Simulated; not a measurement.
Reactions of C₂H₈OSSi, SMILES `C[SiH](O)CS`.

Calculated with an electronic-structure code (gas phase, PBE0-D4/def2-TZVP geometries, no zero-point term in ΔE). CBS: MP2 limit from def2 TZ/QZ plus the TZ coupled-cluster correction, frozen cores. This one scheme is used for every species, atoms too. No spin–orbit coupling; open shells (•) take unrestricted orbitals. Spin–orbit coupling would lower the free atoms: a little for C, O, S, Si. Each species was taken in one conformer, which may not be the lowest.

| reaction | CCSD(T)/CBS(def2) (eV) |
| --- | --- |
| `C[SiH](O)CS` + `CCOBF` → `CCOB(C)F` + `O[SiH2]CS` | -0.04 |
| `C[SiH](O)CS` + H–F → `O[SiH](F)CS` + CH₄ | -1.57 |
| `C[SiH](O)CS` + `O[SiH3]` → `C[SiH](O)O[SiH3]` + CH₃SH | ? |
| `C[SiH](O)CS` + `O[SiH2]N[SiH3]` → `C[SiH](O)N[SiH2]O` + `[SiH3]CS` | -0.16 |
| `C[SiH](O)CS` → `[CH2]` (triplet) + `C[SiH](O)S` | ? |
| `C[SiH](O)CS` → `CO[SiH2]CS` | ? |
| `C[SiH](O)CS` + `C=C[SiH](O)O` → `C=C[Si@@H](O)O[Si@@H](C)O` + CH₃SH | -1.33 |
| `C[SiH](O)CS` + H–F → `FCS` + `C[SiH2]O` | 1.01 |
| `C[SiH](O)CS` + H₂ → `O[SiH2]CS` + CH₄ | -0.20 |
| `C[SiH](O)CS` → 2 C• + 8 H• + O• + S• + Si• | 49.12 |

(1) Fill in the missing values. (Estimate.)

Largest T1 diagnostic: 0.012, for `CCOBF`.

Answers

(1) The calculation gave: `C[SiH](O)CS` + `O[SiH3]` → `C[SiH](O)O[SiH3]` + CH₃SH: -1.33 eV; `C[SiH](O)CS` → `[CH2]` (triplet) + `C[SiH](O)S`: +3.69 eV; `C[SiH](O)CS` → `CO[SiH2]CS`: +1.11 eV.

Wall-clock times of runs on species here (2 to 18 atoms): PBE0-D4/def2-TZVP relaxation (21 runs), 0.15 to 73 s each on 2 to 4 threads, plus one NVIDIA H100 GPU for 4 of the runs; PBE0-D4/def2-TZVP vibrational analysis (14 runs), 0.15 s to 3.5 min each on 2 to 4 threads. They ran on various AMD EPYC, Arm Neoverse and Intel Xeon processors (where recorded). Some hosts and some GPUs were shared, and the program was a development build.
